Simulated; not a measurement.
All-electron atom: Th XXXVII in [Kr] 4d10 4f8.

Method: Dirac Kohn-Sham, PBE, spin-unpolarised, spherical densities, point nucleus; open shells are shared between the two j in proportion to 2j + 1; computed with a radial shooting solver on a logarithmic mesh with Libxc functionals.

Energy parts (eV):
| part | energy |
|---|---|
| total | -703081.66 |
| kinetic | 856225.80 |
| electron-nucleus | -1737206.74 |
| Hartree | 188988.50 |
| exchange-correlation | -11089.22 |

Orbitals (lengths in bohr, moments of r in powers of bohr; <r^-3> diverges for s and p1/2; r(max) is where P^2 peaks):
orbital,occ.,eigenvalue (eV),r(max),<1/r>,<r^-3>,<r^4>,small-component weight
1s1/2,2,-111126.6,0.008434,118.3,-,2.195e-07,1.21e-01
2s1/2,2,-21638.77,0.05015,29.76,-,0.00003011,2.85e-02
2p1/2,2,-20895.19,0.03600,29.65,-,0.00001735,2.86e-02
2p3/2,4,-17458.17,0.04468,22.22,32640,0.00003166,2.43e-02
3s1/2,2,-6372.767,0.1412,10.88,-,0.001059,9.79e-03
3p1/2,2,-6037.740,0.1309,10.77,-,0.0009015,9.73e-03
3p3/2,4,-5244.977,0.1481,8.814,8087,0.001390,8.51e-03
3d3/2,4,-4714.852,0.1141,8.710,1434,0.0008813,8.39e-03
3d5/2,6,-4551.950,0.1187,8.307,1118,0.0009982,8.08e-03
4s1/2,2,-2471.639,0.3104,4.817,-,0.01926,3.76e-03
4p1/2,2,-2321.519,0.3060,4.715,-,0.01930,3.67e-03
4p3/2,4,-2098.740,0.3371,4.054,2324,0.02754,3.24e-03
4d3/2,4,-1860.438,0.3228,3.904,396.0,0.02699,3.06e-03
4d5/2,6,-1817.088,0.3315,3.768,303.1,0.02964,2.95e-03
4f5/2,3.42857,-1513.059,0.2761,3.556,78.44,0.02488,2.66e-03
4f7/2,4.57143,-1500.868,0.2797,3.506,74.02,0.02591,2.62e-03
5s1/2,0,-1273.925,0.5958,2.501,-,0.2078,1.67e-03
5p1/2,0,-1206.762,0.6034,2.435,-,0.2228,1.62e-03
5p3/2,0,-1126.881,0.6508,2.191,857.9,0.2911,1.49e-03

The highest occupied level is 4f7/2 at -1500.9 eV. Summed over all electrons, <r^2> = 3.889 bohr^2, which gives a Langevin (diamagnetic) susceptibility term of -3.08 x 10^-6 cm^3/mol. For comparison, the ionisation energy in NIST's Atomic Spectra Database is 1530 eV (theoretical). In exact Kohn-Sham theory the highest level is minus the ionisation energy, but local and semilocal functionals leave it too shallow, through self-interaction and a potential that decays too fast; potentials with the right tail come closer. The density falls to 0.001 e/bohr^3 at r = 1.05 bohr.

Beside tabulated values, note that spin-unpolarised runs miss the spin-polarisation part of the exchange energy of open shells.

Time and hardware: the calculation behind this took 0.12 s of wall time on one thread (processor not recorded).
